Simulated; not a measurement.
All-electron atom: Sg+ in [Rn] 5f14 6d4 7s1 (not the ground configuration). All-electron calculation, Dirac Kohn-Sham, LDA (Slater exchange, VWN5 correlation), spin-unpolarised, spherical densities, point nucleus; open shells fill j = l - 1/2 first. Program: a radial shooting solver on a logarithmic mesh with Libxc functionals.

Unscreened Slater integrals over Kohn-Sham orbitals (eV). Large and small components are both included. Empty in this configuration: 6d5/2.

F0(6d3/2,6d3/2): 11.502
F2(6d3/2,6d3/2): 5.9714
F0(6d3/2,7s1/2): 9.6052
G2(6d3/2,7s1/2): 3.5831
F0(6d3/2,5f7/2): 14.599
F2(6d3/2,5f7/2): 4.2605
G3(6d3/2,5f7/2): 1.5148
G5(6d3/2,5f7/2): 1.1686
F0(6d3/2,5f5/2): 14.645
F2(6d3/2,5f5/2): 4.1452
G1(6d3/2,5f5/2): 1.7206
G3(6d3/2,5f5/2): 1.4028
F0(6d3/2,6d5/2): 11.057
F2(6d3/2,6d5/2): 5.7073
G2(6d3/2,6d5/2): 5.6828
G4(6d3/2,6d5/2): 3.7340
F0(7s1/2,7s1/2): 8.6321
F0(7s1/2,5f7/2): 10.988
G3(7s1/2,5f7/2): 0.50075
F0(7s1/2,5f5/2): 11.011
G3(7s1/2,5f5/2): 0.47755
F0(7s1/2,6d5/2): 9.3744
G2(7s1/2,6d5/2): 3.8804
F0(5f7/2,5f7/2): 28.075
F2(5f7/2,5f7/2): 14.080
F4(5f7/2,5f7/2): 9.2807
F6(5f7/2,5f7/2): 6.8526
F0(5f7/2,5f5/2): 28.460
F2(5f7/2,5f5/2): 14.276
F4(5f7/2,5f5/2): 9.4140
G2(5f7/2,5f5/2): 14.242
G4(5f7/2,5f5/2): 9.3956
G6(5f7/2,5f5/2): 6.9403
F0(5f7/2,6d5/2): 13.658
F2(5f7/2,6d5/2): 3.6822
F4(5f7/2,6d5/2): 1.7809
G1(5f7/2,6d5/2): 1.4699
G3(5f7/2,6d5/2): 1.2044
G5(5f7/2,6d5/2): 0.93661
F0(5f5/2,5f5/2): 28.863
F2(5f5/2,5f5/2): 14.493
F4(5f5/2,5f5/2): 9.5660
F0(5f5/2,6d5/2): 13.696
F2(5f5/2,6d5/2): 3.5758
F4(5f5/2,6d5/2): 1.7015
G1(5f5/2,6d5/2): 1.3242
G3(5f5/2,6d5/2): 1.1114
G5(5f5/2,6d5/2): 0.87127
F0(6d5/2,6d5/2): 10.663
F2(6d5/2,6d5/2): 5.5147
F4(6d5/2,6d5/2): 3.6167

Time and hardware: the calculation behind this took 0.25 s of wall time on one thread of Arm Neoverse V2. The host was shared with other jobs.
